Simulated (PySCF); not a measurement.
# Finite-field polarisability of At⁺ (astatine, charge +1)

[Xe] 4f14 5d10 6s2 6p4, high-spin 3P determinant. All numbers are calculated (PySCF 2.14, the spin-free X2C one-electron Hamiltonian (Gaussian nucleus), in aug-cc-pwCVTZ-DK3). Frozen: [Xe] 4f14 5d10. Energy changes in a uniform field (μhartree):

```tsv
axis	F (au)	HF	MP2	CCSD	CCSD(T)
x	0.003	-102.211	-103.158	-103.101	-103.253
x	0.006	-408.927	-412.720	-412.490	-413.099
y	0.0028	-99.087	-100.142	-99.840	-100.090
y	0.0056	-396.482	-400.706	-399.500	-400.501
```

By symmetry the remaining axis equals x.

(1) Derive α along x at CCSD(T) from the two fields.

(2) And the mean polarisability at each level?

Spin-orbit coupling is strong in this species (close to jj coupling), so the high-spin LS determinant is a model state, not a physical level.

Answers

(1) With ΔE = −αF²/2 − γF⁴/24, α = −(16 ΔE(F) − ΔE(2F))/(6F²) = 22.94 bohr³.

(2) The components xx, yy, zz at CCSD(T) are 22.94, 25.53, 22.94, the third axis being equal by symmetry to one of the two computed. Means: HF 23.57, MP2 23.80, CCSD 23.76, CCSD(T) 23.81 bohr³.

The PySCF run behind this took 97 s on 2 threads of Arm Neoverse V2. The host was shared with other jobs, which can slow a run. Work shared with other runs, such as the integrals, isn't counted.
